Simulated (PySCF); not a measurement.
Family: (BN)n rings. Isolated molecules, 0 K electronic values unless said otherwise. Each species was relaxed from one start; no search for lower structures was made at this level. Multiplicities of some members were assumed.

The S1–T1 gap (TDA) from two functionals at the same geometries (CAM-B3LYP-D3(BJ)/def2-SVP), both in PySCF: PBE-D3(BJ)/def2-SVP and CAM-B3LYP-D3(BJ)/def2-SVP. Excitations are Tamm–Dancoff values on a coarser integration grid. The basis has no diffuse functions, so Rydberg states are missing or too high.

```json
[
 {"species": "cyclo-B6N6", "CAM-B3LYP-D3(BJ)/def2-SVP (eV)": "0.21"},
 {"species": "cyclo-B8N8", "CAM-B3LYP-D3(BJ)/def2-SVP (eV)": "0.22"},
 {"species": "cyclo-B10N10", "CAM-B3LYP-D3(BJ)/def2-SVP (eV)": "0.23"},
 {"species": "cyclo-B12N12", "CAM-B3LYP-D3(BJ)/def2-SVP (eV)": "0.23"}
]
```

Task: What does PBE-D3(BJ)/def2-SVP give for each?

Result: 
- cyclo-B6N6: 0.12
- cyclo-B8N8: 0.09
- cyclo-B10N10: 0.08
- cyclo-B12N12: 0.06
Over these rows, drawn at random from the members with no instability flagged (it was tested for open shells, ions and some series alone), PBE minus CAM-B3LYP-D3(BJ): mean -0.13 eV, from -0.17 eV to -0.09 eV.
